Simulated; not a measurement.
Values are calculated unless marked as measured or tabulated.
All-electron atom: Rg in [Rn] 5f14 6d10 7p1 (a chosen configuration; the ground configuration is not known). Level of theory: scalar-relativistic Kohn-Sham, PBEsol, spin-polarised, spherical densities, point nucleus; open shells are filled with parallel spins first (spin-orbit coupling, left out, can overturn this in heavy ions) (a radial shooting solver on a logarithmic mesh with Libxc functionals).

Normalised radial functions P(r) = r R(r), r in bohr:

```
   r/bohr * 6p up, o 6d down (the largest magnitude, 1.1, reaches the edge; | marks zero, & curves that meet)
 0.001028                             &
 0.001688                             &
 0.002772                             o*
 0.004552                             o*
 0.007475                             o *
  0.01227                             o   *
  0.02016                             |o    *
   0.0331                             |  o*
  0.05436                          *  |    o
  0.08926                      *      |   o
   0.1466                          o  |   *
   0.2407                       o     |       *
   0.3953               *             |      o
   0.6491                             |  *o
    1.066             o               |                          *
     1.75          o                  |            *
    2.851                    o        | *
    4.682                           o *
    7.689                             &
    12.63                             &
```

6p up: eigenvalue -58.655 eV, 4 radial nodes at r = 0.0459, 0.130, 0.291, 0.625 bohr, <r> = 1.20 bohr, 90 % of the charge inside 1.71 bohr. 6d down: eigenvalue -8.633 eV, 3 radial nodes at r = 0.120, 0.306, 0.723 bohr, <r> = 1.81 bohr, 90 % of the charge inside 2.77 bohr.

Run time: the calculation behind this took 0.56 s of wall time on one thread (processor not recorded).
